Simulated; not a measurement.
CuC2NO⁻, that is Cu(CO)(CN) with one electron more. The state is a doublet with charge -1. Geometry PBE0-D4/def2-SVP, that of the neutral singlet; atoms count from 1.

```xyz
5

Cu    0.021   -0.004    0.012
C     1.495   -1.101    0.124
O     2.393   -1.779    0.182
C    -1.486    1.099   -0.118
N    -2.423    1.786   -0.200
```

The highest occupied level of the charge -1 doublet lies above zero (up to 0.93 eV). By energy differences its removal costs 1.05 eV (vertical, to the charge 0 singlet, at PBE0-D4/def2-TZVPD); a positive level beside a positive removal energy at the same level points to self-interaction error.

Problem. Estimate the Mulliken populations from the PBE0/def2-TZVPD orbitals of the program.

Solution. 
```tsv
atom	charge (e)	spin (α − β)	d electrons
Cu1	-1.18	0.31	9.84
C2	0.41	0.39	–
O3	-0.27	0.19	–
C4	0.61	0.06	–
N5	-0.56	0.04	–
```
Mulliken values and Mayer orders depend strongly on the basis. With diffuse functions, as here, like atoms can get unlike values, and bond orders can come out too low or too high.

Problem. Where does the spin sit?

Solution. Summed by element: Cu 0.31, C 0.45, O 0.19, N 0.04, of 1 unpaired in all. Largest on single atoms: C2 0.39, Cu1 0.31, O3 0.19.

Problem. And the Mayer bond orders between bonded heavy atoms (over 0.3)?

Solution. Cu1–C2 0.93 (1.84 Å); C2–O3 2.04 (1.13 Å); C4–N5 1.90 (1.16 Å). Values over 0.3 also appear between atoms too far apart for a bond (Cu1–N5 0.47 at 3.04 Å); they arise where an orbital or an unpaired electron spreads over both atoms.
